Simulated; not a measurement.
Results of a calculation; reference values are marked as such.
Numerical settings for the actinium ion Ac3+, [Rn]. Level of theory: scalar-relativistic Kohn-Sham, PBE, spin-unpolarised, spherical densities, finite nucleus; Fermi nuclear charge, rms radius 5.6697 fm (a radial shooting solver on a logarithmic mesh with Libxc functionals). The defaults (mesh step 0.008 in ln r, mesh end at 40 bohr or more with all orbitals vanishing there, Anderson mixing 0.5 over 9 steps, residual threshold near 1e-9 with the energy settled to 1e-9 hartree or 1e-11 of itself, here a cap of 95 iterations) give E = -25690.203 hartree and 6p at -41.248 eV in 15 iterations. Run on one thread of a shared host, so times are rough (Intel(R) Xeon(R) Platinum 8488C): 0.16 s of CPU time, 0.16 s wall, 15 iterations on 2259 mesh points. Changes against that run (0 stands for a change within the tolerance of the run):

[
 {"setting": "mesh step in ln r 0.12", "iterations": "4", "converged": "no", "E (mhartree)": "diverged", "e(6p) (meV)": "-", "CPU (s)": "0.01"},
 {"setting": "mesh step in ln r 0.05", "iterations": "15", "converged": "yes", "E (mhartree)": "+0.342", "e(6p) (meV)": "-0.00498", "CPU (s)": "0.04"},
 {"setting": "mesh step in ln r 0.012", "iterations": "15", "converged": "yes", "E (mhartree)": "0", "e(6p) (meV)": "0", "CPU (s)": "0.12"},
 {"setting": "mesh end (bohr) 8", "iterations": "15", "converged": "yes", "E (mhartree)": "+0.0013", "e(6p) (meV)": "+0.0595", "CPU (s)": "0.16"},
 {"setting": "mesh end (bohr) 2", "iterations": "14", "converged": "level above zero", "E (mhartree)": "+1.54e+04", "e(6p) (meV)": "+7.76e+04", "CPU (s)": "0.13"},
 {"setting": "residual threshold 1e-16", "iterations": "95", "converged": "no", "E (mhartree)": "0", "e(6p) (meV)": "0", "CPU (s)": "0.43"},
 {"setting": "residual threshold 0.01", "iterations": "10", "converged": "yes", "E (mhartree)": "0", "e(6p) (meV)": "+0.083", "CPU (s)": "0.13"},
 {"setting": "mixing 1", "iterations": "13", "converged": "yes", "E (mhartree)": "0", "e(6p) (meV)": "0", "CPU (s)": "0.15"},
 {"setting": "linear mixing, mixing 0.8", "iterations": "39", "converged": "yes", "E (mhartree)": "0", "e(6p) (meV)": "0", "CPU (s)": "0.39"},
 {"setting": "linear mixing, mixing 0.5", "iterations": "30", "converged": "yes", "E (mhartree)": "0", "e(6p) (meV)": "0", "CPU (s)": "0.27"},
 {"setting": "mixing history 20", "iterations": "20", "converged": "yes", "E (mhartree)": "0", "e(6p) (meV)": "0", "CPU (s)": "0.21"},
 {"setting": "iteration cap 3", "iterations": "3", "converged": "no", "E (mhartree)": "-253", "e(6p) (meV)": "-884", "CPU (s)": "0.05"}
]

Settled on a wrong energy, with an occupied level pushed above zero by the early mesh end: mesh end (bohr) 2 (+15.4 hartree). Apart from these: no run marked as converged misses the energy by more than 1 mhartree. A mesh that ends early acts as a hard wall.
